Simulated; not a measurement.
The numbers below are computed, except where a source is named.
The promethium ion Pm3+, configuration [Xe] 4f4.

Code: a radial shooting solver on a logarithmic mesh with Libxc functionals. Model: scalar-relativistic Kohn-Sham, HCTH/407, spin-polarised, spherical densities, finite nucleus; open shells are filled with parallel spins first (spin-orbit coupling, left out, can overturn this in heavy ions); Fermi nuclear charge, rms radius 4.962 fm.

Energy parts (eV):
part                      energy
total                 -272783.96
kinetic                290885.51
electron-nucleus      -661431.33
Hartree                104131.48
exchange-correlation    -6369.62

Orbitals (lengths in bohr, moments of r in powers of bohr; <r^-3> diverges for s and p1/2; r(max) is where P^2 peaks):
orbital  occ.  eigenvalue (eV)   <1/r>   r(max)  <r^-3>      <r^4>
1s up       1        -45036.20   67.38  0.01480       -  1.419e-06
1s down     1        -45036.20   67.38  0.01480       -  1.419e-06
2s up       1        -7357.021   15.59  0.08382       -  0.0002296
2s down     1        -7356.988   15.59  0.08382       -  0.0002296
2p up       3        -6577.249   14.67  0.06761    9577  0.0001695
2p down     3        -6577.226   14.67  0.06761    9577  0.0001695
3s up       1        -1631.550   5.695   0.2386       -   0.009085
3s down     1        -1630.040   5.699   0.2386       -   0.009058
3p up       3        -1386.447   5.377   0.2338    1967   0.009485
3p down     3        -1384.940   5.381   0.2337    1970   0.009451
3d up       5        -1050.093   5.105   0.1916   268.2   0.007688
3d down     5        -1048.932   5.109   0.1915   268.7   0.007649
4s up       1        -351.4756   2.393   0.5515       -     0.2266
4s down     1        -347.7288   2.393   0.5513       -     0.2263
4p up       3        -270.7754   2.206   0.5752   433.7     0.2958
4p down     3        -267.0139   2.206   0.5749   433.5     0.2956
4d up       5        -156.5872   1.938   0.6006   49.19     0.4742
4d down     5        -152.7839   1.937   0.6001   49.13     0.4772
4f up       4         -34.0399   1.412   0.6232   6.346      2.771
4f down     0         -30.5656   1.386   0.6246   6.154      3.426
5s up       1         -70.6884  0.9519    1.267       -      6.882
5s down     1         -68.4986  0.9354    1.280       -      7.294
5p up       3         -50.1203  0.8206    1.420   66.21      12.28
5p down     3         -48.5350  0.8026    1.440   62.27      13.20

The highest occupied level is 4f up at -34.040 eV. The electron density at the nucleus is 5.132e+05 e/bohr^3 (large components only). Spin moment in Bohr magnetons: 4. The density falls to 0.001 e/bohr^3 at r = 3.34 bohr. The spin density at the nucleus is 2.09 e/bohr^3 (1s 0.01, 2s -0.49, 3s -9.25, 4s 0.90, 5s 10.92). Summed over all electrons, <r^2> = 36.39 bohr^2, which gives a Langevin (diamagnetic) susceptibility term of -28.8 x 10^-6 cm^3/mol. For comparison, the ionisation energy in NIST's Atomic Spectra Database is 41.2 eV (semi-empirical). In exact Kohn-Sham theory the highest level is minus the ionisation energy, but local and semilocal functionals leave it too shallow, through self-interaction and a potential that decays too fast; potentials with the right tail come closer.

Timing: the calculation behind this needed 0.26 s of wall time on one thread (processor not recorded).
